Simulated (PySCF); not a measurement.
Predicted microwave data (PBE0-D3(BJ)/def2-SVP geometry optimisation, gas phase (PySCF)) for one isomer of C7H10Se:

| Item | Value |
| --- | --- |
| Rotational constants | A = 3169, B = 1018, C = 871.3 MHz |
| Dipole components | \|μa\| = 1.46 D, \|μb\| = 0.53 D, \|μc\| = 0.44 D |
| Inertial defect | -76.03 u·Å² |
| κ | -0.87 |

Question: Which candidate fits, each taken in the one conformer that was computed?
A. `[CH3:1][C@@:2]12[CH:3]=[CH:4][Se:5][CH2:6][C@@H:7]1[CH2:8]2` with C1–C2–C3–C4 164°, C3–C4–Se5–C6 -25°, C4–Se5–C6–C7 43°, Se5–C6–C7–C8 35°
B. `[CH:1]1=[CH:2][Se:3][C@H:4]([CH:5]2[CH2:6][CH2:7]2)[CH2:8]1` with Se3–C4–C5–C6 85°, C1–C2–Se3–C4 13°, C2–Se3–C4–C5 98°, C4–C5–C6–C7 109°, Se3–C4–C8–C1 31°

Answer: A. It is C[C@@]12C=C[Se]C[C@@H]1C2, an asymmetric top, point group C1. The candidates at the same level (rigid rotor, commonest isotopes):

```tsv
SMILES	A (MHz)	B (MHz)	C (MHz)	μa (D)	μb (D)	μc (D)	Δ (u·Å²)	point group	rotor
C[C@@]12C=C[Se]C[C@@H]1C2	3169	1018	871.3	1.46	0.53	0.44	-76.03	C1	asymmetric top
C1=C[Se][C@H](C2CC2)C1	2381	1123	848.5	0.96	1.17	0.04	-66.64	C1	asymmetric top
```

`C1=C[Se][C@H](C2CC2)C1` has A 25 % too low. No structure here is proved a minimum.

Timing: of two timed runs behind this (PBE0-D3(BJ)/def2-SVP geometry optimisation; inputs of 18 atoms), the shorter took 53 s of wall time and the longer 1.7 min, on one thread of Arm Neoverse V2 (where recorded). Some hosts were shared with other jobs, which can slow a run.
